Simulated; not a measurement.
```yaml
crystal:
  periodic: [false, false, false]
  atoms:
    - {symbol: F, position_ang: [-1.061042, 2.261272, 0.027923]}
    - {symbol: Si, position_ang: [-0.041852, 1.155991, -0.513759]}
    - {symbol: B, position_ang: [0.759052, -0.111714, 0.830581]}
    - {symbol: C, position_ang: [-0.215099, -1.106171, 0.101525]}
    - {symbol: O, position_ang: [-0.808404, -0.259725, -0.927432]}
    - {symbol: H, position_ang: [0.649728, 1.796688, -1.659893]}
    - {symbol: H, position_ang: [1.515833, -0.299030, 1.727960]}
    - {symbol: H, position_ang: [0.289100, -1.967076, -0.358547]}
    - {symbol: H, position_ang: [-0.998715, -1.516634, 0.754542]}
basis:
  gaussian: {orbitals: aug-cc-pVTZ, final_grid: {core_spheres: 8, valence_spheres: 7, degree: 23}}
hamiltonian: {xc: {name: BHLYP}}
scf: {lower_state_search: full}
```

```sh
$ dft run in.yaml --threads 2 --pin off --events-out ev --progress --plain --max-ram 4352MiB
```

Shortened log:

```
Functional definition: BHLYP
1570 factors; their error is unknown
mean field evaluation 1: about -14415.0290 eV, gradient 5.6e1 eV
mean field evaluation 2: about -14413.4206 eV, gradient 6.6e1 eV
mean field evaluation 4: about -14420.7759 eV, gradient 3.2e0 eV
mean field evaluation 8: about -14420.7939 eV, gradient 4.1e-2 eV
mean field evaluation 16: about -14420.8892 eV, gradient 6.9e-5 eV
mean field -14420.88922545 eV, -529.9579042056 hartree, gradient 6.9e-5 eV, S^2 0.000000; 0 other end points of the search recorded, 0 dependent functions left out
reference -14420.88943299 eV, -529.9579118326 hartree; 23, 23 occupied and 303, 303 virtual orbitals, 1570 factors
Total energy: -14420.88943299 eV, -529.9579118326 hartree
```

Hardware: 2 threads of an Intel Xeon 6975P-C on a shared host. Wall time 3.7 s, peak host memory 0.77 GiB.
